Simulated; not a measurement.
All-electron atom: K3+ in [Ne] 3s1.5 3p4.5 (fractional occupations, a model configuration). Method: scalar-relativistic Kohn-Sham, BLYP, spin-unpolarised, spherical densities, finite nucleus; Fermi nuclear charge, rms radius 3.4349 fm; computed with a radial shooting solver on a logarithmic mesh with Libxc functionals.

Unscreened Slater integrals over Kohn-Sham orbitals (hartree).

F0(3p,3p): 0.69789
F2(3p,3p): 0.35332
F0(3p,3s): 0.72265
G1(3p,3s): 0.48225
F0(3p,2p): 0.94626
F2(3p,2p): 0.18020
G0(3p,2p): 0.072440
G2(3p,2p): 0.074038
F0(3p,2s): 0.93137
G1(3p,2s): 0.055562
F0(3s,3s): 0.75048
F0(3s,2p): 0.99555
G1(3s,2p): 0.080990
F0(3s,2s): 0.98363
G0(3s,2s): 0.064772
F0(2p,2p): 2.6173
F2(2p,2p): 1.2204
F0(2p,2s): 2.4488
G1(2p,2s): 1.4374
F0(2s,2s): 2.3380

Derived for the open shells (J is the average intra-shell exchange parameter used in DFT+U). 3p: J = F2/5 = 0.07066 hartree.

The calculation behind this took 0.1 s of wall time on one thread (processor not recorded).
